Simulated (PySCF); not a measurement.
Gas-phase reaction: 2 GaCl + 3 CH3Cl + C4H6 (cyclic) ⇌ 2 Ga(CH3)2Cl + 3 CHCl

Method: PySCF energies plus ideal-gas RRHO corrections (1 bar). † marks an energy on the PBE0/def2-TZVP geometry and frequencies; other levels use their own. MP2 freezes the core. All species are closed-shell singlets. Ga: all electrons, no relativistic terms. Methyl groups turn as free rotors in Ga(CH3)2Cl. Ga(CH3)2Cl: computed as isolated molecules; such fragments, hydroxides, amides, oligomers or adducts are transient or little studied in the gas. MP2 isn't extrapolated to the basis-set limit; its ΔH°(298 K) is 867.1 kJ in def2-SVP and 817.3 kJ in def2-TZVPP. The harmonic model lacks anharmonicity and excited electronic states, which grow with temperature; levels with a mode under 35 cm⁻¹ are left out.

```json
[
 {"level": "BLYP/def2-TZVP†", "ΔE electronic, kJ": "889", "ΔH°(298 K), kJ": "838", "ΔS°(298 K), J/K": "-30", "ΔG°(2000 K), kJ": "840"},
 {"level": "M06-2X/def2-TZVP†", "ΔE electronic, kJ": "868", "ΔH°(298 K), kJ": "817", "ΔS°(298 K), J/K": "-30", "ΔG°(2000 K), kJ": "819"},
 {"level": "MP2/def2-TZVPP†", "ΔE electronic, kJ": "869", "ΔH°(298 K), kJ": "817", "ΔS°(298 K), J/K": "-30", "ΔG°(2000 K), kJ": "820"},
 {"level": "PBE/def2-SVP", "ΔE electronic, kJ": "939", "ΔH°(298 K), kJ": "890", "ΔS°(298 K), J/K": "-28", "ΔG°(2000 K), kJ": "891"},
 {"level": "PBE/def2-TZVP†", "ΔE electronic, kJ": "898", "ΔH°(298 K), kJ": "847", "ΔS°(298 K), J/K": "-30", "ΔG°(2000 K), kJ": "849"},
 {"level": "PBE0/def2-QZVP†", "ΔE electronic, kJ": "905", "ΔH°(298 K), kJ": "854", "ΔS°(298 K), J/K": "-30", "ΔG°(2000 K), kJ": "856"},
 {"level": "PBE0/def2-SVP†", "ΔE electronic, kJ": "945", "ΔH°(298 K), kJ": "894", "ΔS°(298 K), J/K": "-30", "ΔG°(2000 K), kJ": "897"},
 {"level": "PBE0/def2-TZVP", "ΔE electronic, kJ": "906", "ΔH°(298 K), kJ": "855", "ΔS°(298 K), J/K": "-30", "ΔG°(2000 K), kJ": "857"},
 {"level": "LDA/def2-TZVP†", "ΔE electronic, kJ": "936", "ΔH°(298 K), kJ": "885", "ΔS°(298 K), J/K": "-30", "ΔG°(2000 K), kJ": "887"}
]
```
ΔH° is lowest at M06-2X/def2-TZVP† and highest at PBE0/def2-SVP†. No reference value is set beside these.
